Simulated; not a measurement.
The aluminium ion Al3+, 10 electrons, occupied as 1s1.75 2s2 2p6 3d0.25 (fractional occupations, a model configuration).

Method: non-relativistic Kohn-Sham, PW91, spin-polarised, spherical densities, point nucleus; open shells are filled with parallel spins first; computed with a radial shooting solver on a logarithmic mesh with Libxc functionals.

Energy parts (hartree):
part                      energy
total                 -226.22216
kinetic                225.87160
electron-nucleus      -528.97949
Hartree                 93.76271
exchange-correlation   -16.87698

Orbitals (lengths in bohr, moments of r in powers of bohr):
1s up: occ. 1; eigenvalue (hartree) -58.15607; <r^2> 0.01926
1s down: occ. 0.75; eigenvalue (hartree) -57.80736; <r^2> 0.01936
2s up: occ. 1; eigenvalue (hartree) -5.49951; <r^2> 0.4505
2s down: occ. 1; eigenvalue (hartree) -5.48259; <r^2> 0.4518
2p up: occ. 3; eigenvalue (hartree) -4.12348; <r^2> 0.4241
2p down: occ. 3; eigenvalue (hartree) -4.10854; <r^2> 0.4257
3s up: occ. 0; eigenvalue (hartree) -1.29646; <r^2> 4.591
3p up: occ. 0; eigenvalue (hartree) -1.02468; <r^2> 5.755
3d up: occ. 0.25; eigenvalue (hartree) -0.67986; <r^2> 8.624
4f up: occ. 0; eigenvalue (hartree) -0.34424; <r^2> 27.98

The highest occupied level is 3d up at -18.500 eV. The configuration is held as typed, so some empty levels lie below it. Spin moment in Bohr magnetons: 0.5. The electron density at the nucleus is 1253 e/bohr^3. The spin density at the nucleus is 168.3 e/bohr^3 (1s 168.2, 2s 0.1), a Fermi contact field of 8.82e+03 T.

Cost: the calculation behind this took 0.17 s of wall time on one thread (processor not recorded).
